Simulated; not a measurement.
Species: Ac2+. Configuration: [Rn] 5f1 (not the ground configuration).

Method: non-relativistic Kohn-Sham, PBEsol, spin-polarised, spherical densities, point nucleus; open shells are filled with parallel spins first (spin-orbit coupling, left out, can overturn this in heavy ions); relativity is left out, which matters for an element this heavy; computed with a radial shooting solver on a logarithmic mesh with Libxc functionals.

Energy parts (Ry):
part                        energy
total                  -47441.2006
kinetic                 47430.3796
electron-nucleus      -112537.2230
Hartree                 18480.2660
exchange-correlation     -814.6232

Orbitals (lengths in bohr, moments of r in powers of bohr; <r^-3> diverges for s and p1/2; r(90%) holds 90 % of the orbital's charge):
orbital,occ.,eigenvalue (Ry),<r^4>,<r^-3>,r(90%)
1s down,1,-6889.128,3.750e-07,-,0.0302
1s up,1,-6889.128,3.750e-07,-,0.0302
2s up,1,-1186.039,0.00005905,-,0.109
2s down,1,-1186.039,0.00005905,-,0.109
2p up,3,-1146.111,0.00003667,25350,0.0969
2p down,3,-1146.111,0.00003667,25350,0.0969
3s up,1,-295.1795,0.001923,-,0.259
3s down,1,-295.1734,0.001923,-,0.259
3p up,3,-275.7903,0.001674,5690,0.251
3p down,3,-275.7847,0.001674,5690,0.251
3d up,5,-239.5443,0.001078,1031,0.226
3d down,5,-239.5403,0.001078,1031,0.226
4s up,1,-72.85019,0.03843,-,0.545
4s down,1,-72.84754,0.03843,-,0.545
4p up,3,-64.03149,0.03991,1439,0.551
4p down,3,-64.02869,0.03991,1439,0.551
4d up,5,-47.62463,0.04262,237.4,0.562
4d down,5,-47.62134,0.04261,237.4,0.562
4f up,7,-25.01740,0.04733,59.28,0.577
4f down,7,-25.01234,0.04730,59.28,0.577
5s up,1,-15.93725,0.7301,-,1.13
5s down,1,-15.91203,0.7283,-,1.13
5p up,3,-12.64225,0.9100,323.9,1.20
5p down,3,-12.61440,0.9073,324.6,1.20
5d up,5,-6.97140,1.642,42.95,1.39
5d down,5,-6.93758,1.636,43.08,1.39
6s up,1,-3.06293,19.52,-,2.58
6s down,1,-3.02725,19.74,-,2.59
6p up,3,-2.18157,32.74,49.99,2.95
6p down,3,-2.15105,33.28,49.37,2.96
5f up,1,-1.03355,23.09,4.062,2.65
5f down,0,-0.99632,24.33,4.032,2.69

The highest occupied level is 5f up at -14.062 eV. Spin moment in Bohr magnetons: 1. Virial ratio -V/T = 2.00023.

Time and hardware: the run behind this needed 0.27 s of wall time on one thread (processor not recorded).
